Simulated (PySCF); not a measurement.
## GeAt⁺ at RHF-SCS-MP2

Computed with RHF-SCS-MP2; PySCF, scalar-relativistic core potentials, basis sets Ge cc-pVDZ-PP with ECP10, At cc-pVDZ-PP with ECP60.

```json
{
 "state": "¹Σ⁺ (singlet), closed shell",
 "bond length": "2.503 Å",
 "harmonic wavenumber": "274 cm⁻¹",
 "force constant": "2.43 mdyn/Å",
 "rotational constant Be": "0.04922 cm⁻¹",
 "anharmonicity ωexe": "0.409 cm⁻¹",
 "vibration–rotation constant αe": "0.000110 cm⁻¹"
}
```

Correlated steps freeze 8 core orbitals. Spin–orbit coupling is left out, which matters for elements this heavy, above all for dissociation energies.
